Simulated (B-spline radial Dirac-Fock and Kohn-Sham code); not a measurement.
Method: relaxed Dirac-Fock hole states (ΔSCF) with Breit and QED corrections and a finite nucleus. Computed with a radial finite-basis atomic code. No correlation.

Q: An atom or ion in its tabulated ground configuration has these computed binding energies (the last is its least bound level). Which is it?

| level | binding energy (eV) |
| --- | --- |
| 2s | 30665.4 |
| 3p1/2 | 9235.6 |
| 3p3/2 | 7770.6 |
| 3d3/2 | 7115.1 |
| 4s | 4067.2 |
| 4d3/2 | 3109.8 |
| 4f | 2643.8 |

A: Md⁴⁹⁺: Z = 101 with 52 electrons, [Kr] 4d10 4f6.

Q: Identify the element and charge state from the binding energies below (tabulated ground configuration; the least bound level is included).

```csv
level,binding energy (eV)
L1,6298.9
L2,5918.6
M1,1395.4
M5,860.1
N3,230.6
O2,41.69
"O4,5",18.10
```

A: La²⁺: Z = 57 with 55 electrons, [Xe] 5d1.

Q: An atom or ion in its tabulated ground configuration has these computed binding energies (the last is its least bound level). Which is it?

| level | binding energy (eV) |
| --- | --- |
| 3s | 4104.4 |
| 3p3/2 | 3479.3 |
| 4p1/2 | 1430.9 |
| 4p3/2 | 1334.4 |
| 4d3/2 | 1143.3 |
| 4d5/2 | 1124.3 |
| 4f | 897.9 |

A: Ir²⁷⁺: Z = 77 with 50 electrons, [Kr] 4d10 4f4.
